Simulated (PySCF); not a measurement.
A species of formula C4H8N2OSi2 has this rotational fingerprint, computed with PBE0/pcSseg-1 in PySCF (dipole) on a GFN2-xTB geometry, gas phase:

```
Rotational constants : A = 1569, B = 646.3, C = 490.6 MHz
Dipole components    : |μa| = 0.43 D, |μb| = 0.64 D, |μc| = 0.67 D
Inertial defect      : -74.08 u·Å²
κ                    : -0.71
```

Question: Which candidate fits, each taken in the one conformer that was computed?
A. `[N:1]#[C:2][CH2:3][CH2:4][O:5][Si@H:6]([SiH3:7])[C:8]#[N:9]` with C2–C3–C4–O5 -67°, C3–C4–O5–Si6 172°, C4–O5–Si6–Si7 177°
B. `[CH:1]#[C:2][C:3]#[C:4][Si:5]([NH2:6])([NH2:7])[O:8][SiH3:9]` with C4–Si5–N6–H -74° and 62°, C4–Si5–N7–H 55° and -169°, C4–Si5–O8–Si9 33°

Answer: A. It is N#CCCO[Si@H]([SiH3])C#N, an asymmetric top, point group C1. The candidates at the same level (rigid rotor, commonest isotopes):

```csv
SMILES,A (MHz),B (MHz),C (MHz),μa (D),μb (D),μc (D),Δ (u·Å²),point group,rotor
N#CCCO[Si@H]([SiH3])C#N,1569,646.3,490.6,0.43,0.64,0.67,-74.08,C1,asymmetric top
C#CC#C[Si](N)(N)O[SiH3],1447,615.6,489.8,0.08,0.03,0.31,-138.44,C1,asymmetric top
```

`C#CC#C[Si](N)(N)O[SiH3]` has A 8 % too low. No structure here is proved a minimum.

Of two timed runs behind this (PBE0/pcSseg-1 NMR shielding; inputs of 17 atoms), the shorter took 36 s of wall time and the longer 81 s, on one thread of Arm Neoverse N1 (where recorded). Some hosts were shared, so the times are rough.
